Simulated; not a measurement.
Reactions of H2S2Si, SMILES `S[Si]S`.

Program: an electronic-structure code. Geometries: PBE0-D4/def2-TZVP. ΔE: electronic, gas phase. CCSD(T)/CBS is the MP2 limit (def2-TZVPP, def2-QZVPP) plus CCSD(T) − MP2 in def2-TZVPP, frozen cores. Small cases extrapolate CCSD(T) itself. Functionals use def2-TZVPP. B3LYP here is the variant with VWN-RPA as its local correlation; programs differ in this. One conformer a species, not always the lowest.

| reaction | PBE-D4 (eV) | HF/CBS(def2) (eV) | B3LYP-D4 (eV) | CCSD/CBS(def2) (eV) |
| --- | --- | --- | --- | --- |
| `S[Si]S` + `N[SiH](O)F` → `N[Si]S` + `O[SiH](F)S` | 0.05 | 0.04 | 0.06 | 0.05 |
| `S[Si]S` + `BC[SiH2]CC` → `CC[Si]S` + `BC[SiH2]S` | 0.58 | 0.43 | 0.56 | 0.50 |
| `S[Si]S` + `O[Si]1(O[SiH3])CO1` → `[SiH3]O[Si]S` + `O[Si]1(S)CO1` | 0.23 | 0.30 | 0.25 | 0.27 |
| `S[Si]S` + `BCBCl` → `S[Si]Cl` + `BCBS` | -0.27 | -0.24 | -0.28 | -0.26 |
| `S[Si]S` + ethane → `CC[Si]S` + H₂S | 1.27 | 1.21 | 1.24 | 1.18 |
| `S[Si]S` + `CC(O)(F)S` → `O[Si]S` + `CC(F)(S)S` | 0.09 | 0.01 | -0.02 | -0.06 |

Question: Give the CCSD(T)/CBS values in the same order. (An estimate is asked.)

Answer: the program gave: 0.06, 0.52, 0.27, -0.26, 1.20, -0.05 eV.

Largest T1 diagnostic: 0.015, for `S[Si]S`.

Extrapolated directly: `S[Si]S` + ethane → `CC[Si]S` + H₂S.

Wall times of runs on species here: PBE0-D4/def2-TZVP vibrational analysis (13 runs), 2.9 s to 6.8 min each. They ran on 2 to 4 threads of various AMD EPYC, Arm Neoverse and Intel Xeon processors (where recorded). Some shared hosts; development build.
